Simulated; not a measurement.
Species: Cn XIII. Configuration: [Rn] 5f14 (not the ground configuration). Method: scalar-relativistic Kohn-Sham, PBEsol, spin-polarised, spherical densities, finite nucleus; Fermi nuclear charge, rms radius 6.07 fm (estimated from 0.836 A^(1/3) + 0.57 fm); computed with a radial shooting solver on a logarithmic mesh with Libxc functionals.

Unscreened Slater integrals over Kohn-Sham orbitals (cm^-1). They are taken over the spin-up orbitals.

F0(6p,6p): 181640
F2(6p,6p): 100620
F0(6p,5f): 210390
F2(6p,5f): 87645
G2(6p,5f): 40559
G4(6p,5f): 33211
F0(6p,6s): 196140
G1(6p,6s): 117070
F0(6p,5d): 217340
F2(6p,5d): 78573
G1(6p,5d): 21850
G3(6p,5d): 21797
F0(5f,5f): 284550
F2(5f,5f): 146160
F4(5f,5f): 97969
F6(5f,5f): 73028
F0(5f,6s): 240480
G3(5f,6s): 63151
F0(5f,5d): 305970
F2(5f,5d): 156240
F4(5f,5d): 104900
G1(5f,5d): 193850
G3(5f,5d): 122410
G5(5f,5d): 88472
F0(6s,6s): 217590
F0(6s,5d): 251360
G2(6s,5d): 47664
F0(5d,5d): 333700
F2(5d,5d): 176130
F4(5d,5d): 120890

The run behind this needed 0.48 s on one thread (processor not recorded).
